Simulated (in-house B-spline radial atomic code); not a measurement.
Orbital energies and mean radii along the 38-electron series, configuration 1s2 2s2 2p6 3s2 3p6 3d10 4s2 4p6 4d3/2(2). The effective charge is n√(-2ε), a non-relativistic measure. Computed with an all-electron radial atomic-structure program (B-spline basis): Dirac-Hartree-Fock, jj configuration that fills j = l - 1/2 first, finite nuclei.

For ions that NIST doesn't list, the configuration is carried over from the isoelectronic series.

| ion | Z | energy of 3p3/2 (Eh) | mean radius of 3p3/2 (bohr) | energy of 3p1/2 (Eh) | mean radius of 3p1/2 (bohr) | effective charge of 3p3/2 |
| --- | --- | --- | --- | --- | --- | --- |
| Bh69+ | 107 | -396.27 | 0.12687 | -473.21 | 0.10608 | 84.456 |
| Hs70+ | 108 | ? | ? | ? | ? | ? |
| Mt71+ | 109 | -416.27 | 0.12393 | -501.83 | 0.10256 | 86.562 |
| Ds72+ | 110 | -426.48 | 0.12251 | -516.69 | 0.10084 | 87.616 |
| Rg73+ | 111 | -436.81 | 0.12111 | -531.92 | 0.099137 | 88.671 |
| Cn74+ | 112 | ? | ? | ? | ? | ? |
| Fl76+ | 114 | -468.62 | 0.11709 | -580.07 | 0.094145 | 91.843 |
| Mc77+ | 115 | -479.49 | 0.11579 | -597 | 0.092515 | 92.902 |
| Lv78+ | 116 | -490.5 | 0.11453 | -614.4 | 0.090902 | 93.963 |
| Ts79+ | 117 | ? | ? | ? | ? | ? |
| Og80+ | 118 | -512.92 | 0.11206 | -650.7 | 0.087718 | 96.087 |

Fill in the row of Hs70+.

energy of 3p3/2 (Eh): -406.2; mean radius of 3p3/2 (bohr): 0.12538; energy of 3p1/2 (Eh): -487.35; mean radius of 3p1/2 (bohr): 0.10431; effective charge of 3p3/2: 85.508.

Fill in the row of Cn74+.

energy of 3p3/2 (Eh): -447.28; mean radius of 3p3/2 (bohr): 0.11974; energy of 3p1/2 (Eh): -547.55; mean radius of 3p1/2 (bohr): 0.097454; effective charge of 3p3/2: 89.727.

Fill in the row of Ts79+.

energy of 3p3/2 (Eh): -501.64; mean radius of 3p3/2 (bohr): 0.11328; energy of 3p1/2 (Eh): -632.29; mean radius of 3p1/2 (bohr): 0.089304; effective charge of 3p3/2: 95.024.

How does the screening of 3p3/2 change?

Z less the effective charge goes from 22.54 at Z = 107 to 21.91 at Z = 118.

Run times: 11 timed runs behind this needed 0.35 to 0.91 s of wall time each (median 0.51 s), on one thread (processor not recorded).
